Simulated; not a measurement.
All-electron atom: neutral dubnium in [Rn] 5f14 6d3 7s2. Method: scalar-relativistic Kohn-Sham, LDA (Slater exchange, Perdew-Wang correlation), spin-polarised, spherical densities, point nucleus; open shells are filled with parallel spins first (spin-orbit coupling, left out, can overturn this in heavy ions); computed with a radial shooting solver on a logarithmic mesh with Libxc functionals.

Normalised radial functions P(r) = r R(r), r in bohr:

| r | 7s down | 6d down |
|---|---|---|
| 0.001096 | 0.0359 | 0.0000 |
| 0.001521 | 0.0415 | 0.0000 |
| 0.002129 | 0.0468 | 0.0001 |
| 0.002955 | 0.0503 | 0.0002 |
| 0.004135 | 0.0504 | 0.0005 |
| 0.00574 | 0.0447 | 0.0012 |
| 0.008033 | 0.0299 | 0.0029 |
| 0.01115 | 0.0049 | 0.0065 |
| 0.0156 | -0.0295 | 0.0142 |
| 0.02166 | -0.0617 | 0.0290 |
| 0.03031 | -0.0726 | 0.0556 |
| 0.04208 | -0.0387 | 0.0934 |
| 0.05888 | 0.0398 | 0.1316 |
| 0.08174 | 0.1006 | 0.1335 |
| 0.1144 | 0.0530 | 0.0526 |
| 0.1588 | -0.0882 | -0.0983 |
| 0.2222 | -0.1251 | -0.1912 |
| 0.3084 | 0.0627 | -0.0638 |
| 0.4316 | 0.1929 | 0.2063 |
| 0.5992 | -0.0275 | 0.2689 |
| 0.8384 | -0.2931 | -0.0291 |
| 1.164 | -0.1512 | -0.4261 |
| 1.629 | 0.2922 | -0.6451 |
| 2.261 | 0.6027 | -0.6212 |
| 3.164 | 0.5980 | -0.4643 |
| 4.392 | 0.3826 | -0.2857 |
| 6.146 | 0.1532 | -0.1355 |
| 8.532 | 0.0364 | -0.0472 |
| 11.94 | 0.0041 | -0.0104 |
| 16.57 | 0.0002 | -0.0014 |

7s down: eigenvalue -5.855 eV, 6 radial nodes at r = 0.0117, 0.0504, 0.130, 0.283, 0.583, 1.32 bohr, <r> = 3.18 bohr, 90 % of the charge inside 4.72 bohr. 6d down (empty): eigenvalue -2.278 eV, 3 radial nodes at r = 0.129, 0.335, 0.819 bohr, <r> = 2.64 bohr, 90 % of the charge inside 4.34 bohr.

The run behind this needed 0.48 s (wall time) on one thread (processor not recorded).
